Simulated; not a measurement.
Ionisation ladder of berkelium, from Bk LXXVII to Bk LXXXIX. Each ion is in the ground configuration listed by NIST, and IE = E(next ion) - E(this ion). All-electron calculation, scalar-relativistic Kohn-Sham, PBEsol, spin-unpolarised, spherical densities, point nucleus. Program: a radial shooting solver on a logarithmic mesh with Libxc functionals.

Bk LXXVII: configuration [Ar] 3d3; E (hartree) -25248.7535; IE, Delta-SCF (eV) 9932.1; <r> HOMO (bohr) 0.120; IE, NIST (eV) 10070; kind theory; error (eV) -137.9
Bk LXXVIII: configuration [Ar] 3d2; E (hartree) -24883.7570; IE, Delta-SCF (eV) 10127.4; <r> HOMO (bohr) 0.120; IE, NIST (eV) 10280; kind theory; error (eV) -152.6
Bk LXXIX: configuration [Ar] 3d1; E (hartree) -24511.5801; IE, Delta-SCF (eV) 10324.0; <r> HOMO (bohr) 0.119; IE, NIST (eV) 10480; kind theory; error (eV) -156.0
Bk LXXX: configuration [Ar]; E (hartree) -24132.1787; IE, Delta-SCF (eV) 11375.7; <r> HOMO (bohr) 0.132; IE, NIST (eV) 11020; kind theory; error (eV) +355.7
Bk LXXXI: configuration [Ne] 3s2 3p5; E (hartree) -23714.1292; IE, Delta-SCF (eV) 11553.3; <r> HOMO (bohr) 0.132; IE, NIST (eV) 11190; kind theory; error (eV) +363.3
Bk LXXXII: configuration [Ne] 3s2 3p4; E (hartree) -23289.5541; IE, Delta-SCF (eV) 11731.2; <r> HOMO (bohr) 0.131; IE, NIST (eV) 11380; kind theory; error (eV) +351.2
Bk LXXXIII: configuration [Ne] 3s2 3p3; E (hartree) -22858.4405; IE, Delta-SCF (eV) 11909.3; <r> HOMO (bohr) 0.131; IE, NIST (eV) 11550; kind theory; error (eV) +359.3
Bk LXXXIV: configuration [Ne] 3s2 3p2; E (hartree) -22420.7831; IE, Delta-SCF (eV) 12087.2; <r> HOMO (bohr) 0.130; IE, NIST (eV) 13090; kind theory; error (eV) -1002.8
Bk LXXXV: configuration [Ne] 3s2 3p1; E (hartree) -21976.5885; IE, Delta-SCF (eV) 12264.3; <r> HOMO (bohr) 0.130; IE, NIST (eV) 13300; kind theory; error (eV) -1035.7
Bk LXXXVI: configuration [Ne] 3s2; E (hartree) -21525.8835; IE, Delta-SCF (eV) 13790.9; <r> HOMO (bohr) 0.127; IE, NIST (eV) 13720; kind theory; error (eV) +70.9
Bk LXXXVII: configuration [Ne] 3s1; E (hartree) -21019.0765; IE, Delta-SCF (eV) 13966.5; <r> HOMO (bohr) 0.127; IE, NIST (eV) 13910; kind theory; error (eV) +56.5
Bk LXXXVIII: configuration [Ne]; E (hartree) -20505.8174; IE, Delta-SCF (eV) 29677; <r> HOMO (bohr) 0.0491; IE, NIST (eV) 28380; kind theory; error (eV) +1297.0
Bk LXXXIX: configuration [He] 2s2 2p5; E (hartree) -19415.2094; IE, Delta-SCF (eV) 30160; <r> HOMO (bohr) 0.0489; IE, NIST (eV) 28800; kind theory; error (eV) +1360.2

Reference values: NIST Atomic Spectra Database (exp. = measured, semi-emp. = semi-empirical, theory = theoretical value adopted there). The ionisation energy per charge of the ion left behind rises most, in proportion, at Bk LXXXVIII ([Ne]), from 160.53 to 337.24 eV. Spin polarisation and multiplet splitting are left out, so open shells lie too high by an amount that depends on their filling. Spin-orbit splitting is averaged out at the scalar-relativistic level.

Beside tabulated values, note that spin-unpolarised runs miss the spin-polarisation part of the exchange energy of open shells, and scalar-relativistic runs lack spin-orbit coupling.

Cost: 14 timed runs behind this needed 0.06 to 4.4 s of wall time each (median 0.09 s), on one thread (processor not recorded).
